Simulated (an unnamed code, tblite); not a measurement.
Cost and result up the ladder for the cluster In3N4⁻ (7 atoms). Total charge -1; singlet. Geometry: B3LYP-D4/def2-SVPD.

```xyz
7

In    0.0799   -2.4330   -1.0814
In    1.4598    1.9694   -1.0424
In   -1.5322    0.4610    2.1297
N    -0.0017    0.0006   -0.0013
N    -0.0405    1.2130    0.5385
N    -0.7283   -0.9814    0.5190
N     0.7630   -0.2296   -1.0620
```

The unnamed code on 4 threads of Arm Neoverse V2 on a shared host. Times are rough, summed over both states, and most runs start from the orbitals of an earlier one. PBE0-D4/def2-TZVPD serves as the yardstick here, not as an exact answer. The other state is a triplet at its own geometry, which has other bonds, so the gap mixes isomer and spin.

In the def2 sets In takes a core potential; there is no spin–orbit coupling. The xTB rows come from tblite. The structure comes from a short search, and lower isomers may exist.

Run but left out: HF/def2-TZVPD, PBE-QIDH/def2-TZVPD, MP2/def2-TZVPD (triplet: ⟨S²⟩ 2.27 to 2.54, where a pure state has 2.00).

xTB has no spin-polarisation term.

```csv
level,functions,wall time,triplet − singlet (eV),difference from PBE0-D4/def2-TZVPD (eV),remarks
GFN2-xTB,43,–,3.49,1.61,–
GFN1-xTB,43,–,2.36,0.49,–
PBE-D4/def2-TZVPD,316,14 s,1.71,-0.17,HOMO above zero (triplet)
r2SCAN-D4/def2-TZVPD (with forces),316,38 s,1.80,-0.08,HOMO above zero (triplet)
PBE0-D4/def2-TZVPD,316,40 s,1.88,0.00,HOMO above zero (triplet)
```
